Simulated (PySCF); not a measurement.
Identify the unknown among the candidates.

All candidates are C6H6NSi (charge -1).

- Rotational structure: rotational constants A, B, C: 8.468, 0.661, 0.617 GHz [GFN2-xTB]
- 1H NMR: chemical shifts (computed TMS as zero) by class: 6.76 (1 H), 6.71 (1 H), 5.77 (1 H), 4.52 (3 H) ppm [GIAO PBE0/pcSseg-1]
- 13C NMR: chemical shifts (computed TMS as zero) by class: 136.4 (1 C), 135.2 (1 C), 123.3 (1 C), 120.5 (1 C), 106.1 (1 C), 67.7 (1 C) ppm [GIAO PBE0/pcSseg-1]
- NMR, other nuclei: isotropic shieldings of nuclei other than C and H, by class: -58 (1 N), 459 (1 Si) ppm [GIAO PBE0/pcSseg-1]

Electronic properties: PySCF, gas phase, density fitting. Levels stand in brackets. Isolated species at its GFN2-xTB geometry, gas phase. No diffuse functions stand in pcSseg-1, which bears on an anion's orbital energies. Each NMR value is the plain mean over a class of atoms that symmetry, rotation or inversion makes alike.

Question: Which candidate is it?
A. `C#C[C@H](C=C)[SiH-]C#N`
B. `[SiH3]C#Cc1cc[n-]c1`
C. `[SiH3]C#Cc1ccc[n-]1`

Answer: C. It is `[SiH3]C#Cc1ccc[n-]1`. Numbering: `[SiH3:1][C:2]#[C:3][c:4]1[cH:5][cH:6][cH:7][n-:8]1`. 6 carbons fall into 6 classes; from least to most shielded: alkyne carbon [C3] (136.4 ppm), aromatic CH next to a ring nitrogen [C7] (135.2 ppm), aromatic CH carbon [C5] (123.3 ppm), substituted aromatic carbon [C4] (120.5 ppm), aromatic CH carbon [C6] (106.1 ppm), alkyne carbon [C2] (67.7 ppm). Hydrogen classes from least to most shielded: 1 H on an aromatic CH next to a ring nitrogen, C7 (6.76 ppm), 1 H on an aromatic CH carbon, C5 (6.71 ppm), 1 H on an aromatic CH carbon, C6 (5.77 ppm), 3 H on an SiH3 silicon, Si1 (4.52 ppm). The other shieldings belong to: -58 ppm, two-coordinate ring nitrogen [N8]; 459 ppm, SiH3 silicon [Si1]. By its constants the optimised geometry is an asymmetric top.

The others, at the same levels:
- `C#C[C@H](C=C)[SiH-]C#N` fails: its computed 13C shifts are 152.8 (1 C), 145.3 (1 C), 99.3 (1 C), 98.2 (1 C), 66.3 (1 C), 29.9 (1 C) ppm, 1H shifts are 6.12 (1 H), 4.50 (1 H), 4.16 (1 H), 3.91 (1 H), 2.49 (1 H), 0.99 (1 H) ppm and rotational constant A is 2.653 GHz (against 8.468 GHz).
- `[SiH3]C#Cc1cc[n-]c1` fails: its computed 13C shifts are 144.1 (1 C), 135.3 (1 C), 130.7 (1 C), 113.4 (1 C), 96.8 (1 C), 69.8 (1 C) ppm and 1H shifts are 7.33 (1 H), 6.54 (1 H), 6.19 (1 H), 4.53 (3 H) ppm.

Each candidate is one conformer, not necessarily the lowest. Dipoles, sizes and rotational constants follow the conformer. The torsions of the flexible species, by atom-mapped SMILES:
- `[CH:1]#[C:2][C@H:3]([CH:4]=[CH2:5])[SiH-:6][C:7]#[N:8]`: C2–C3–C4–C5 144°, C2–C3–Si6–C7 -174°, C3–Si6–C7–N8 129°

Time and hardware: 3 timed runs behind this (PBE0/pcSseg-1 NMR shielding; inputs of 14 atoms) needed 23 to 24 s of wall time each, on one thread of Arm Neoverse V1. The hosts were shared with other jobs, which can slow a run.
